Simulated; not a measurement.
Reactions of BH₉SSi₃ (`BS[SiH2][SiH2][SiH3]`).

Calculated with an electronic-structure code (gas phase, PBE0-D4/def2-TZVP geometries, no zero-point term in ΔE). CCSD(T)/CBS is the MP2 limit (def2-TZVPP, def2-QZVPP) plus CCSD(T) − MP2 in def2-TZVPP, frozen cores. This one scheme is used for every species. Functionals use def2-TZVPP. Each species was taken in one conformer, which may not be the lowest.

```json
{"reaction": "`BS[SiH2][SiH2][SiH3]` + `NCF` → `FCN[SiH2][SiH3]` + `BS[SiH3]`", "ωB97M-V (eV)": "-0.28", "ωB97X-V (eV)": "-0.24", "CCSD(T)/CBS(def2) (eV)": "-0.23"}
{"reaction": "`BS[SiH2][SiH2][SiH3]` + CH₃NH₂ → `CN[SiH2][SiH3]` + `BS[SiH3]`", "ωB97M-V (eV)": "-0.31", "ωB97X-V (eV)": "-0.27", "CCSD(T)/CBS(def2) (eV)": "-0.26"}
{"reaction": "`BS[SiH2][SiH2][SiH3]` + CH₄ → `BS[SiH2][SiH2]C` + SiH₄", "ωB97M-V (eV)": "0.13", "ωB97X-V (eV)": "0.17", "CCSD(T)/CBS(def2) (eV)": "0.19"}
{"reaction": "`BS[SiH2][SiH2][SiH3]` + `BC` → `BS[SiH2]BC` + disilane", "ωB97M-V (eV)": "0.25", "ωB97X-V (eV)": "0.25", "CCSD(T)/CBS(def2) (eV)": "0.26"}
{"reaction": "`BS[SiH2][SiH2][SiH3]` + `CO[SiH2]S` → `[SiH3][SiH2]O[SiH2]S` + `BS[SiH2]C`", "ωB97M-V (eV)": "-2.01", "ωB97X-V (eV)": "-1.93", "CCSD(T)/CBS(def2) (eV)": "-2.00"}
{"reaction": "`BS[SiH2][SiH2][SiH3]` + silanol → `[SiH3]O[SiH2][SiH3]` + `BS[SiH3]`", "ωB97M-V (eV)": "-0.90", "ωB97X-V (eV)": "-0.88", "CCSD(T)/CBS(def2) (eV)": "-0.86"}
{"reaction": "`BS[SiH2][SiH2][SiH3]` + `BC=C` → `C=CB[SiH2][SiH3]` + `BS[SiH3]`", "ωB97M-V (eV)": "0.21", "ωB97X-V (eV)": "0.22", "CCSD(T)/CBS(def2) (eV)": "0.22"}
{"reaction": "`BS[SiH2][SiH2][SiH3]` + `OCF` → `FCO[SiH2][SiH3]` + `BS[SiH3]`", "ωB97M-V (eV)": "-0.67", "ωB97X-V (eV)": "-0.64", "CCSD(T)/CBS(def2) (eV)": "-0.62"}
{"reaction": "`BS[SiH2][SiH2][SiH3]` + H₂ → trisilane + `BS`", "ωB97M-V (eV)": "0.32", "ωB97X-V (eV)": "0.29", "CCSD(T)/CBS(def2) (eV)": "0.36"}
```

Largest T1 diagnostic: 0.015, for `BS[SiH2][SiH2][SiH3]`.

Wall-clock times of runs on species here (2 to 14 atoms): PBE0-D4/def2-TZVPP single point (24 runs), 0.05 to 6.5 s each on 2 to 4 threads; PBE0-D4/def2-TZVP vibrational analysis (18 runs), 0.15 s to 5.1 min each on 2 to 4 threads, plus one NVIDIA H100 GPU for one of the runs. They ran on various AMD EPYC, Arm Neoverse and Intel Xeon processors (where recorded). Some hosts and some GPUs were shared with other jobs. The program was a development build.
